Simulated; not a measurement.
M(CO)(SiH3) with several metals: binding per atom (eV) at several levels, gas phase, relaxed structures. Core potentials for Ag, Au in the def2 sets, no spin–orbit coupling. Binding counts from free atoms in the multiplicity of their measured ground term, without zero-point energy. Names give formal oxidation states. The structures are stationary points that may keep the symmetry of their start. Correlated methods freeze inner cores and use unrestricted references for open shells.

| species | state | geometry | PBE-D4/def2-TZVP | PBE0-D4/def2-TZVP | LC-ωPBE/def2-TZVP | MP2/def2-TZVP | CCSD(T)/def2-TZVPP |
| --- | --- | --- | --- | --- | --- | --- | --- |
| Cu(CO)(SiH3) (CH3CuOSi) | singlet | B3LYP-D4/def2-SVP | 3.62 | 3.48 | 3.50 | 3.49 | 3.43 |
| Ag(CO)(SiH3) (CH3AgOSi) | singlet | PBE0-D4/def2-SVP | 3.51 | 3.39 | 3.40 | 3.41 | 3.36 |
| Au(CO)(SiH3) (CH3AuOSi) | singlet | PBE-D4/def2-SVP | 3.68 | 3.55 | 3.54 | 3.60 | 3.52 |

(1) Estimate the column for PBE0-D4/def2-SVP.

(1) Cu(CO)(SiH3) (CH3CuOSi) 3.54; Ag(CO)(SiH3) (CH3AgOSi) 3.40; Au(CO)(SiH3) (CH3AuOSi) 3.54.

Timing: 33 timed runs behind this (inputs of 7 atoms) took 0.75 s to 1.8 min of wall time each (median 2.1 s), on 4 threads of various Arm Neoverse and Intel Xeon processors. The hosts were shared with other jobs. The program was a development build.
